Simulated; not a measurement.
Compare A (`B/C=C(/O)F`) with its isomer B (`OC1CB1F`).

Computed with an electronic-structure code on PBE0-D4/def2-TZVP structures; ΔE is electronic, products minus reactants. CCSD(T)/CBS adds triple-zeta CCSD(T) − MP2 to the extrapolated MP2 energy (def2 sets, frozen cores). DFT in def2-TZVPP. One conformer a species, not always the lowest.

A:

```xyz
9

B    -0.159    1.164    1.172
C    -0.613    0.165    0.138
C     0.242   -0.583   -0.579
O    -0.101   -1.470   -1.495
F     1.558   -0.512   -0.446
H     1.005    1.328    1.394
H    -0.967    1.802    1.782
H    -1.656   -0.019   -0.097
H     0.691   -1.875   -1.869
```

B:

Z-matrix (Å, degrees):
```
C
C 1 1.571
B 1 1.525 2 58.3
O 1 1.403 2 116.5 3 114.4
H 1 1.092 2 110.9 3 -113.0
H 2 1.091 1 115.3 3 -105.3
H 2 1.084 1 115.8 3 119.6
F 3 1.310 1 148.3 2 164.2
H 4 0.960 1 108.4 2 -137.7
```

(1) Which is lower in electronic energy at CCSD(T)/CBS, and by how much? (An estimate is asked.)

(2) Give E(B) − E(A) in kcal/mol with HF/def2-TZVPP, BLYP-D4, r2SCAN-D4, LDA (SPW92), CCSD/def2-TZVPP, MP2/def2-TZVPP, CCSD(T)/def2-SVP. (An estimate is asked.)

(3) Does the order hold for the free energy at 298.15 K (harmonic terms from PBE0-D4)? (Best estimate.)

Largest T1 diagnostic: 0.013.

Answers

(1) Computed: B, by 13.7 kcal/mol.

(2) The program gave: HF/def2-TZVPP -7.7, BLYP-D4 -8.6, r2SCAN-D4 -10.7, LDA (SPW92) -13.9, CCSD/def2-TZVPP -13.2, MP2/def2-TZVPP -14.2, CCSD(T)/def2-SVP -12.5. None reverses the order clearly.

(3) The program gave: Yes: G(B) − G(A) = -12.8 kcal/mol, for one conformer each.

From BLYP to BHLYP (50 % exact exchange), in def2-TZVPP and without D4, E(B) − E(A) moves by −2.3 kcal/mol. At CCSD(T), def2-SVP lies +1.2 kcal/mol from the extrapolated value and def2-TZVPP +1.1 kcal/mol.

Wall times of runs on species here (9 atoms): PBE0-D4/def2-TZVPP single point (2 runs), 3.4 to 11 s each; BLYP-D4/def2-TZVPP single point (2 runs), 2.6 to 13 s each; CCSD(T)/def2-SVP single point (2 runs), 6 to 18 s each; PBE0-D4/def2-TZVP relaxation (2 runs), 40 s to 2.1 min each; CCSD(T)/def2-TZVPP single point (2 runs), 2.4 to 3.5 min each; PBE0-D4/def2-TZVP vibrational analysis (2 runs), 2.4 to 5.3 min each. They ran on 2 threads of Arm Neoverse V1 or Intel Xeon at 2.5 GHz. The hosts were shared with other jobs. The program was a development build.
